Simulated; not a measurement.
C2H3FSSi, SMILES `FC1[SiH2]C1=S`, relaxed with RKS PBE-D4/def2-SVP from a rough embedded geometry. The force threshold is 0.03 eV/Å; the program also tests the step.

Total charge 0; spin multiplicity 1.

Start:

```xyz
8

F    -0.411    0.759    1.739
C     0.387   -0.196    1.050
Si   -0.246    0.305   -1.158
C    -0.305   -0.885   -0.009
S    -0.670   -2.468    0.089
H     1.374    0.204    0.947
H    -1.125    1.546   -0.917
H     0.996    0.735   -1.740
```

Question: By how much does the energy fall, and how many steps does the optimiser take? (Estimate.)

Answer: the program gave: 199.37 kJ/mol, in 11 steps.

Question: Which bonds change most? (Best estimate.)

Answer: the program gave: C2–Si3 from 2.350 to 1.969 Å; Si3–C4 from 1.654 to 1.868 Å; Si3–H8 from 1.437 to 1.498 Å; C2–C4 from 1.440 to 1.495 Å.

Question: Give the relaxed structure. (Estimate.)

Answer: The calculation gave: 
```xyz
8

F    -0.462    0.828    1.729
C     0.329    0.072    0.883
Si   -0.142    0.585   -0.958
C    -0.390   -0.955    0.068
S    -0.301   -2.579    0.015
H     1.298   -0.189    1.356
H    -1.090    1.741   -0.939
H     0.758    0.496   -2.153
```
